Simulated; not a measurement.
Species: Og I. Configuration: [Rn] 5f14 6d10 7s2 7p6 (a chosen configuration; the ground configuration is not known).

Method: scalar-relativistic Kohn-Sham, PBE, spin-polarised, spherical densities, point nucleus; computed with a radial shooting solver on a logarithmic mesh with Libxc functionals.

Energy parts (hartree):
total: -54493.0261
kinetic: 79189.8683
electron-nucleus: -151770.6896
Hartree: 18849.3361
exchange-correlation: -761.5409

Orbitals (lengths in bohr, moments of r in powers of bohr):
| orbital | occ. | eigenvalue (hartree) | <r> |
|---|---|---|---|
| 1s | 2 | -8307.749 | 0.008641 |
| 2s | 2 | -1742.681 | 0.03654 |
| 2p | 6 | -1231.830 | 0.03877 |
| 3s | 2 | -472.9521 | 0.09658 |
| 3p | 6 | -338.1765 | 0.1093 |
| 3d | 10 | -269.5910 | 0.1015 |
| 4s | 2 | -139.3138 | 0.2063 |
| 4p | 6 | -96.02378 | 0.2386 |
| 4d | 10 | -70.00512 | 0.2470 |
| 4f | 14 | -46.96695 | 0.2331 |
| 5s | 2 | -38.61024 | 0.4035 |
| 5p | 6 | -24.06133 | 0.4782 |
| 5d | 10 | -14.37747 | 0.5354 |
| 5f | 14 | -5.67774 | 0.6114 |
| 6s | 2 | -8.32192 | 0.7954 |
| 6p | 6 | -4.10590 | 1.001 |
| 6d | 10 | -1.32117 | 1.301 |
| 7s | 2 | -1.05199 | 1.771 |
| 7p | 6 | -0.26053 | 2.701 |

The highest occupied level is 7p at -7.089 eV. The density falls to 0.001 e/bohr^3 at r = 4.78 bohr.

Time and hardware: the calculation behind this took 0.57 s on one thread of Arm Neoverse N1. The host was shared with other jobs.
